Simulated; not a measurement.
Values are calculated unless marked as measured or tabulated.
Fr34+, 53 electrons, occupied as [Kr] 4d10 4f7. Code: a radial shooting solver on a logarithmic mesh with Libxc functionals. Model: Dirac Kohn-Sham, relativistic LDA (MacDonald-Vosko exchange, VWN5 correlation), spin-unpolarised, spherical densities, finite nucleus; open shells fill j = l - 1/2 first; Fermi nuclear charge, rms radius 5.6951 fm.

X-ray form factor f0, the Fourier transform of the density (f0(0) = 53):

sin(theta)/lambda (1/angstrom)  f0 (electrons)
0.05                                    52.924
0.1                                     52.696
0.15                                    52.319
0.2                                     51.799
0.25                                    51.141
0.3                                     50.354
0.4                                     48.434
0.5                                     46.130
0.6                                     43.543
0.8                                     37.947
1                                       32.422
1.25                                    26.434
1.5                                     21.882
2                                       16.515

Timing: the calculation behind this took 0.11 s (wall time) on one thread (processor not recorded).
